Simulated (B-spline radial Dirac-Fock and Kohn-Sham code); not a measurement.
## Rf³⁺: non-radiative channels of the 4p3/2 vacancy

System: Rf³⁺, [Rn] 5f14 7s1 (predicted ground configuration).

Calculated with a radial finite-basis atomic code, using independent-particle radiative and Coulomb Auger rates from relativistic LDA hole-state orbitals, with Dirac-Fock energies. Kinetic energies are configuration averages from the vacuum level; the two-hole energies are estimated from single-hole states.

| transition | kinetic energy (eV) | width (meV) | share (%) |
| --- | --- | --- | --- |
| N3-N5O3 | 28.50 | 1420 | 13.9 |
| N3-N4O4 | 85.01 | 223 | 2.2 |
| N3-N4O5 | 103.3 | 319 | 3.1 |
| N3-N5O4 | 166.2 | 1360 | 13.3 |
| N3-N5O5 | 185.8 | 1600 | 15.6 |
| N3-N6O1 | 252.7 | 140 | 1.4 |
| N3-N7O1 | 275.4 | 327 | 3.2 |
| N3-N5P1 | – | 269 | 2.6 |
| N3-N5P2 | 316.9 | 255 | 2.5 |
| N3-N5P3 | 340.8 | 202 | 2.0 |
| N3-N5O6 | 344.3 | 256 | 2.5 |
| N3-N5O7 | 347.6 | 307 | 3.0 |
| N3-N7O2 | 368.7 | 215 | 2.1 |
| N3-N6O3 | 473.2 | 563 | 5.5 |
| N3-N7O3 | 496.0 | 680 | 6.6 |
| N3-O3O5 | 1020.4 | 135 | 1.3 |

A dash stands for an energy that rests on an unreliable hole state.

Coster-Kronig rates are the weakest part of this model and often come out 1.5 to 2.5 times too large. The listed channels hold 81 % of the non-radiative rate. Summed by principal shells, of 10.2 eV in all: NNO 79.5 %, NNP 10.8 %, NOO 7.5 %, NOP 1.1 %, NNN 0.6 %, NNQ 0.3 %.
